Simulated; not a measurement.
All-electron atom: In XLII in 1s1.5 2s2 2p4 3d0.5 (fractional occupations, a model configuration). Method: non-relativistic Kohn-Sham, BP86, spin-polarised, spherical densities, point nucleus; open shells are filled with parallel spins first (spin-orbit coupling, left out, can overturn this in heavy ions); relativity is left out, which matters for an element this heavy; computed with a radial shooting solver on a logarithmic mesh with Libxc functionals.

Normalised radial functions P(r) = r R(r), r in bohr:

r,3d down
0.003283,0.0002
0.004074,0.0003
0.005016,0.0006
0.006225,0.0012
0.007665,0.0021
0.009513,0.0040
0.01171,0.0072
0.01454,0.0131
0.0179,0.0231
0.02221,0.0413
0.02735,0.0710
0.03394,0.1224
0.04179,0.2022
0.05186,0.3308
0.06437,0.5223
0.07925,0.7783
0.09836,1.1175
0.1211,1.4887
0.1503,1.8543
0.1851,2.0889
0.2297,2.1003
0.2828,1.8347
0.3509,1.3307
0.4321,0.7877
0.5363,0.3465
0.6603,0.1130
0.8195,0.0231

3d down (empty): eigenvalue -2648.3 eV, 0 radial nodes, <r> = 0.244 bohr, 90 % of the charge inside 0.370 bohr.

Run time: the run behind this took 0.08 s of wall time on one thread (processor not recorded).
